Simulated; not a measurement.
1-butyl-3-methylimidazolium iodide (C₈H₁₅IN₂), relaxed as a singlet with RKS PBE-D4/def2-SVP, starting from the GFN2-xTB geometry. Force threshold 0.03 eV/Å.

In the def2 sets I takes a core potential; there is no spin–orbit coupling.

Start:

```
atom    x (Å)    y (Å)    z (Å)
  C1  -1.8588  -2.9945   1.2777
  C2  -1.6585  -1.8004   0.3518
  C3  -0.3745  -1.9249  -0.4669
  C4  -0.1572  -0.7232  -1.3888
  N5   0.0790   0.4911  -0.6570
  C6  -0.7505   1.5859  -0.6008
  C7  -0.0922   2.5722   0.0416
  N8   1.1471   2.0897   0.3974
  C9   2.2427   2.8737   0.8823
 C10   1.2948   0.8694  -0.1824
 H11  -1.9182  -3.9182   0.7059
 H12  -2.7790  -2.8836   1.8464
 H13  -1.0315  -3.0790   1.9793
 H14  -2.5107  -1.7229  -0.3279
 H15  -1.6239  -0.8846   0.9470
 H16   0.4805  -2.0260   0.2047
 H17  -0.4230  -2.8244  -1.0826
 H18   0.7076  -0.8966  -2.0398
 H19  -1.0360  -0.5735  -2.0194
 H20  -1.7377   1.5609  -1.0121
 H21  -0.4001   3.5665   0.2877
 H22   2.7777   2.3313   1.6624
 H23   1.8678   3.8118   1.2838
 H24   2.9380   3.0821   0.0615
 H25   2.0030   0.1546   0.1912
 I26   2.8138   1.2627  -2.3430
```

```json
{"step": "1", "energy (eV)": "-19598.7599", "largest force component (eV/Å)": "0.761", "SCF passes": "23"}
{"step": "2", "energy (eV)": "-19598.9461", "largest force component (eV/Å)": "0.404", "SCF passes": "22"}
{"step": "3", "energy (eV)": "-19598.9757", "largest force component (eV/Å)": "0.210", "SCF passes": "21"}
{"step": "4", "energy (eV)": "-19598.9811", "largest force component (eV/Å)": "0.128", "SCF passes": "22"}
{"step": "5", "energy (eV)": "-19598.9846", "largest force component (eV/Å)": "0.088", "SCF passes": "22"}
{"step": "6", "energy (eV)": "-19598.9869", "largest force component (eV/Å)": "0.057", "SCF passes": "21"}
{"step": "7", "energy (eV)": "-19598.9884", "largest force component (eV/Å)": "0.042", "SCF passes": "21"}
{"step": "8", "energy (eV)": "-19598.9900", "largest force component (eV/Å)": "0.095", "SCF passes": "20"}
{"step": "9", "energy (eV)": "-19598.9915", "largest force component (eV/Å)": "0.092", "SCF passes": "21"}
{"step": "10", "energy (eV)": "-19598.9936", "largest force component (eV/Å)": "0.094", "SCF passes": "21"}
{"step": "11", "energy (eV)": "-19598.9954", "largest force component (eV/Å)": "0.101", "SCF passes": "21"}
{"step": "12", "energy (eV)": "-19598.9967", "largest force component (eV/Å)": "0.099", "SCF passes": "21"}
{"step": "13", "energy (eV)": "-19598.9976", "largest force component (eV/Å)": "0.109", "SCF passes": "20"}
{"step": "14", "energy (eV)": "-19598.9984", "largest force component (eV/Å)": "0.101", "SCF passes": "21"}
{"step": "15", "energy (eV)": "-19598.9994", "largest force component (eV/Å)": "0.059", "SCF passes": "21"}
{"step": "16", "energy (eV)": "-19599.0008", "largest force component (eV/Å)": "0.043", "SCF passes": "21"}
{"step": "17", "energy (eV)": "-19599.0015", "largest force component (eV/Å)": "0.051", "SCF passes": "20"}
{"step": "18", "energy (eV)": "-19599.0019", "largest force component (eV/Å)": "0.060", "SCF passes": "21"}
{"step": "19", "energy (eV)": "-19599.0022", "largest force component (eV/Å)": "0.025", "SCF passes": "22"}
{"step": "20", "energy (eV)": "-19599.0024", "largest force component (eV/Å)": "0.031", "SCF passes": "22"}
{"step": "21", "energy (eV)": "-19599.0025", "largest force component (eV/Å)": "0.012", "SCF passes": "21"}
```

Force components are those of the run's own axes.

End:

```tsv
atom	x (Å)	y (Å)	z (Å)
C1	-1.416	-3.118	1.358
C2	-1.476	-1.835	0.528
C3	-0.464	-1.816	-0.622
C4	-0.496	-0.559	-1.486
N5	-0.216	0.668	-0.739
C6	-0.712	1.928	-1.048
C7	0.021	2.845	-0.341
N8	0.961	2.140	0.399
C9	2.110	2.699	1.087
C10	0.885	0.825	0.049
H11	-1.622	-4.013	0.735
H12	-2.157	-3.107	2.182
H13	-0.413	-3.257	1.811
H14	-2.501	-1.701	0.113
H15	-1.306	-0.955	1.186
H16	0.570	-1.970	-0.241
H17	-0.646	-2.677	-1.300
H18	0.286	-0.622	-2.279
H19	-1.490	-0.426	-1.960
H20	-1.552	2.064	-1.736
H21	-0.058	3.934	-0.289
H22	2.264	2.188	2.058
H23	1.941	3.775	1.269
H24	3.008	2.543	0.445
H25	1.378	0.018	0.595
I26	3.100	0.432	-1.774
```

By distances, no bond broke or formed. The bond that changes most is C4–N5, from 1.44 to 1.46 Å (atoms count from 1).

The force fell under the threshold at step 19, but the optimiser went on. No frequencies were taken in this run, so the end may be a saddle point.

It took 76 s on 4 threads of Arm Neoverse V2 on a shared host.
